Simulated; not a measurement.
Initial-state core-level shifts of the polonium ion Po+ when its valence configuration changes from [Hg] 6p3. Calculated with a radial shooting solver on a logarithmic mesh with Libxc functionals: scalar-relativistic Kohn-Sham, PBE, spin-polarised, spherical densities, point nucleus; open shells are filled with parallel spins first (spin-orbit coupling, left out, can overturn this in heavy ions). Shifts are changes of the shell-averaged eigenvalues in eV (positive: less bound).

valence                          2s       3d       4s       5s
[Xe] 4f14 5d10 6s1.5 6p3.5   -0.908   -0.914   -0.917   -0.904
[Xe] 4f14 5d9 6s2 6p4        -7.096   -6.985   -6.806   -6.197
[Xe] 4f14 5d10 6s1 6p4       -1.806   -1.818   -1.825   -1.799
[Xe] 4f13.5 5d10 6s2 6p3.5  -11.995  -13.034  -11.322   -5.586
[Xe] 4f13 5d10 6s2 6p4      -24.183  -26.276  -22.754  -11.182
[Xe] 4f12 5d10 6s2 6p5      -49.137  -53.374  -45.933  -22.403
[Xe] 4f14 5d8 6s2 6p5       -14.225  -13.986  -13.599  -12.287
[Xe] 4f13 5d9 6s2 6p5       -31.464  -33.425  -29.676  -17.382
[Xe] 4f14 5d9.5 6s2 6p3.5    -3.545   -3.492   -3.405   -3.112

Cost: 10 timed runs behind this needed 0.51 to 0.54 s of wall time each (median 0.54 s), on one thread (processor not recorded).
